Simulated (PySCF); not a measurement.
Several orderings of computed values.

All species are isolated and taken at one optimised geometry, non-relativistic unless stated; the electronic structure was computed with PySCF and density fitting.

The conformers computed, where there is a choice (atom-mapped SMILES and torsion angles):
- `[CH2:1]=[CH:2][n:3]1[cH:4][p:5][c:6]([SiH3:7])[c:8]1[F:9]`: C1–C2–N3–C4 0°
- `[CH3:1][c:2]1[o:3][c:4](=[O:5])[o:6][c:7]1[OH:8]`: H–O8–C7–O6 -1°
- `[CH2:1]=[CH:2][SiH2:3][CH2:4][C:5](=[CH2:6])[C:7]#[N:8]`: C1–C2–Si3–C4 -124°, C2–Si3–C4–C5 -59°, Si3–C4–C5–C6 100°
- `[CH3:1][SiH2:2][C@@H:3]1[CH:4]=[CH:5][C@@H:6]1[C:7]#[N:8]`: C1–Si2–C3–C4 169°

The conformers of `C=CC1=C(F)CPC1` aren't listed.

Question: Rank by lowest triplet excitation (Tamm–Dancoff), highest first (TDA B3LYP/def2-SVPD at GFN2-xTB geometries).
A. `Clc1csnn1`
B. `Cc1cc(Cl)no1`
C. `Cc1cc(C)c(F)[pH]1`
D. `C(n1c(F)c([SiH3])pc1)=C`
E. `C=CC1=C(F)CPC1`
F. `Cc1c(O)oc(o1)=O`

Answer: F (4.38 eV), B (4.22 eV), A (3.36 eV), E (3.15 eV), D (3.04 eV), C (2.87 eV).

By how much do the two ends of that ranking differ?

By 1.51 eV, between `Cc1oc(=O)oc1O` and `Cc1cc(C)c(F)[pH]1`.

Question: Rank by dipole moment, lowest first (B3LYP/def2-SVPD at GFN2-xTB geometries).
A. `Cc1cc(Cl)no1`
B. `C=C[SiH2]CC(=C)C#N`
C. `C=Cn1cpc([SiH3])c1F`
D. `Clc1csnn1`

Answer: C (2.29 D), D (3.37 D), A (3.84 D), B (4.28 D).

Give the two extremes of that set in atomic units.

`C=Cn1cpc([SiH3])c1F`: 0.90 au; `C=C[SiH2]CC(=C)C#N`: 1.68 au.

Question: Rank by electronic spatial extent ⟨r²⟩ about the centre of nuclear charge, highest first (B3LYP/def2-SVPD at GFN2-xTB geometries).
A. `C=C[SiH2]CC(=C)C#N`
B. `Cc1cc(C)c(F)[pH]1`
C. `Cc1cc(Cl)no1`
D. `C[SiH2][C@@H]1C=C[C@@H]1C#N`
E. `Cc1oc(=O)oc1O`
F. `n1scc(Cl)n1`

Answer: A (1416 bohr²), B (1199 bohr²), D (1160 bohr²), C (971 bohr²), E (872 bohr²), F (791 bohr²).

Question: Rank by lowest singlet excitation, highest first (TDDFT B3LYP/def2-SVPD at GFN2-xTB geometries).
A. `Cc1cc(C)c(F)[pH]1`
B. `Fc1n(cpc1[SiH3])C=C`
C. `ClC1=CSN=N1`
D. `C=C[SiH2]CC(=C)C#N`
E. `C=CC1=C(F)CPC1`
F. `Cc1cc(Cl)no1`

Answer: F (6.34 eV), D (5.46 eV), E (5.05 eV), B (4.43 eV), A (4.31 eV), C (4.06 eV).

By how much do the two ends of that ranking differ?

By 2.28 eV, between `Cc1cc(Cl)no1` and `Clc1csnn1`.

Question: Rank by static isotropic polarisability, lowest first (B3LYP/def2-SVPD at GFN2-xTB geometries).
A. `C=CN1C=PC([SiH3])=C1F`
B. `Clc1csnn1`
C. `Cc1oc(=O)oc1O`
D. `C=CC1=C(F)CPC1`
E. `Cc1cc(Cl)no1`
F. `C=C[SiH2]CC(=C)C#N`
G. `C[SiH2][C@@H]1C=C[C@@H]1C#N`

Answer: C (61.0 au), B (67.3 au), E (69.8 au), G (95.6 au), D (98.9 au), F (103.0 au), A (123.4 au).

By how much do the two ends of that ranking differ?

By 62.4 au, between `C=Cn1cpc([SiH3])c1F` and `Cc1oc(=O)oc1O`.

Question: Rank by smallest rotational constant, highest first (GFN2-xTB).
A. `C=C[SiH2]CC(=C)C#N`
B. `CC1=CC(C)=C(F)P1`
C. `Clc1csnn1`
D. `C[SiH2][C@@H]1C=C[C@@H]1C#N`

Answer: C (1.318 GHz), D (1.068 GHz), B (0.958 GHz), A (0.864 GHz).

Give the two extremes of that set in cm⁻¹.

`C=C[SiH2]CC(=C)C#N`: 0.0288 cm⁻¹; `Clc1csnn1`: 0.0440 cm⁻¹.

Timing: 8 timed runs behind this (TDDFT B3LYP/def2-SVPD; inputs of 7 to 17 atoms) needed 15 s to 2 min of wall time each (median 48 s), on one thread of various AMD EPYC and Arm Neoverse processors (where recorded). Some hosts were shared with other jobs.
